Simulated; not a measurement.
Polarisabilities and homonuclear dispersion coefficients (atomic units). Level of theory: scalar-relativistic Kohn-Sham, LDA (Slater exchange, VWN5 correlation), spin-polarised, spherical densities, finite nucleus; open shells are filled with parallel spins first (spin-orbit coupling, left out, can overturn this in heavy ions); Fermi nuclear charge, rms radius of each element as measured or else 0.836 A^(1/3) + 0.57 fm (a radial shooting solver on a logarithmic mesh with Libxc functionals). Response by self-consistent Sternheimer equations with the Hartree and adiabatic LDA kernel, the relativistic mass of each level held fixed and spin-orbit coupling left out. For heavy and open-shell atoms this level of theory can miss by tens of per cent. "Uncoupled" leaves out the induced potential. Quadrupole and octupole values are given only where no p, d or f shell is open.

[
 {"species": "Np", "configuration": "[Rn] 5f4 6d1 7s2", "alpha1 (bohr^3)": "139.6", "alpha1, uncoupled": "276.3", "alpha2 (bohr^5)": "-", "alpha3 (bohr^7)": "-", "C6": "-", "C8": "-", "recommended alpha1": "151 +/- 20"},
 {"species": "Hg+", "configuration": "[Xe] 4f14 5d10 6s1", "alpha1 (bohr^3)": "18.25", "alpha1, uncoupled": "32.92", "alpha2 (bohr^5)": "95.09", "alpha3 (bohr^7)": "904.9", "C6": "138.5", "C8": "3459", "recommended alpha1": "-"},
 {"species": "Xe2+", "configuration": "[Kr] 4d10 5s2 5p4", "alpha1 (bohr^3)": "12.70", "alpha1, uncoupled": "21.26", "alpha2 (bohr^5)": "-", "alpha3 (bohr^7)": "-", "C6": "91.19", "C8": "-", "recommended alpha1": "-"},
 {"species": "Nb", "configuration": "[Kr] 4d4 5s1", "alpha1 (bohr^3)": "88.00", "alpha1, uncoupled": "156.0", "alpha2 (bohr^5)": "-", "alpha3 (bohr^7)": "-", "C6": "973.8", "C8": "-", "recommended alpha1": "98 +/- 8"},
 {"species": "Nb+", "configuration": "[Kr] 4d4", "alpha1 (bohr^3)": "28.17", "alpha1, uncoupled": "39.63", "alpha2 (bohr^5)": "-", "alpha3 (bohr^7)": "-", "C6": "182.8", "C8": "-", "recommended alpha1": "-"},
 {"species": "Ru", "configuration": "[Kr] 4d7 5s1", "alpha1 (bohr^3)": "56.32", "alpha1, uncoupled": "97.19", "alpha2 (bohr^5)": "-", "alpha3 (bohr^7)": "-", "C6": "526.8", "C8": "-", "recommended alpha1": "72 +/- 10"},
 {"species": "Pt+", "configuration": "[Xe] 4f14 5d9", "alpha1 (bohr^3)": "16.12", "alpha1, uncoupled": "27.76", "alpha2 (bohr^5)": "-", "alpha3 (bohr^7)": "-", "C6": "121.5", "C8": "-", "recommended alpha1": "-"},
 {"species": "Ge", "configuration": "[Ar] 3d10 4s2 4p2", "alpha1 (bohr^3)": "44.32", "alpha1, uncoupled": "61.77", "alpha2 (bohr^5)": "-", "alpha3 (bohr^7)": "-", "C6": "380.6", "C8": "-", "recommended alpha1": "40 +/- 1"},
 {"species": "Cm3+", "configuration": "[Rn] 5f7", "alpha1 (bohr^3)": "8.448", "alpha1, uncoupled": "18.06", "alpha2 (bohr^5)": "-", "alpha3 (bohr^7)": "-", "C6": "61.10", "C8": "-", "recommended alpha1": "-"}
]

Recommended values: Schwerdtfeger and Nagle, table of static dipole polarisabilities (2023 update), measured or computed.

Cost: 9 timed runs behind this needed 1.7 to 11 s of wall time each (median 3.2 s), on one thread (processor not recorded).
